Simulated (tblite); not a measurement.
Species: C₆H₇F₂O (doublet state).
Z-matrix (Å and degrees, GFN2-xTB geometry), rows numbered from 1:
```
C 
C   1  1.3794
C   2  1.3759  1  123.89
O   2  1.3834  1  114.48  3  -177.61
C   4  1.3486  2  119.07  1  -153.56
C   5  1.3316  4  121.48  2  -163.57
F   6  1.3569  5  117.88  4  -175.64
C   6  1.4941  5  126.94  4     4.05
F   8  1.3803  6  111.22  5    86.37
H   1  1.0729  2  120.39  3   179.46
H   1  1.0716  2  120.57  3     1.48
H   3  1.0723  2  119.62  1     2.73
H   3  1.0738  2  122.43  1  -174.88
H   5  1.0840  4  118.14  2    19.77
H   8  1.0939  6  110.61  5  -155.38
H   8  1.0938  6  110.30  5   -31.55
```

Calculated harmonic vibrations of the isolated species, GFN2-xTB (tblite), most abundant isotopes, no scaling. The method is semi-empirical: single wavenumbers can be off by several per cent or more. One conformer, not necessarily the lowest. Open shells enter through the occupations alone, without spin polarisation, and single modes of such species can be off by tens of per cent.

Harmonic wavenumbers (cm⁻¹): 34.0, 44.7, 76.4, 115.9, 222.9, 240.0, 333.7, 345.4, 396.9, 472.9, 503.5, 520.2, 531.8, 568.2, 607.3, 728.3, 746.3, 849.7, 878.4, 910.0, 934.8, 960.6, 1003.6, 1007.3, 1158.4, 1198.0, 1225.9, 1282.1, 1309.5, 1319.6, 1346.9, 1404.4, 1446.9, 1463.0, 1720.4, 2961.8, 2969.9, 3041.1, 3139.2, 3146.4, 3181.9, 3194.7.

A = 2855, B = 831.5, C = 728.4 MHz; mass 133.046 u (most abundant isotopes); point group C1, symmetry number 1; spin multiplicity 2.

Problem. What is the zero-point energy?

Solution. Half the sum of the wavenumbers: 24771 cm⁻¹ = 296.33 kJ/mol.

Problem. Entropy at 400 K, 1 bar (ideal gas, RRHO, classical rotation)?

Solution. Translation 175.96, rotation 127.55, vibration 167.37, spin (R ln 2) 5.76: S = 476.6 J/(mol K).

Problem. And Cp and H(400 K) − H(0)?

Solution. Cp = 192.57 J/(mol K), of which vibrations give 159.31 (their classical limit is 42 R = 349.2); H(400 K) − H(0) = 46.50 kJ/mol without the zero-point energy, 33.20 from vibrations.

Problem. Which modes carry the vibrational entropy at 400 K?

Solution. 34.0 cm⁻¹: 25.79; 44.7 cm⁻¹: 23.52; 76.4 cm⁻¹: 19.08; 115.9 cm⁻¹: 15.65; 222.9 cm⁻¹: 10.37; 240.0 cm⁻¹: 9.79 J/(mol K); the other 36 give 63.17 together.

Problem. Blend soft modes into free rotors: weight 1/[1 + (100 cm⁻¹/ν̃)⁴] for the oscillator and the rest for a rotor with moment μB/(μ + B), μ = h/(8π²ν), B = 10⁻⁴⁴ kg m². What vibrational entropy results?

Solution. 147.93 J/(mol K) in place of 167.37, which changes −T·S at 400 K by +7.78 kJ/mol.

Hindered rotation and anharmonicity are outside this model. Other conformers, if any are populated, would add a mixing term that is left out. The structure is chiral; the term R ln 2 for an equal mix with its mirror image is left out.

Time: 0.4 s wall. Hardware: one thread of an Arm Neoverse V2, no GPU, on a shared host. This covers the Hessian and the dipole derivatives.
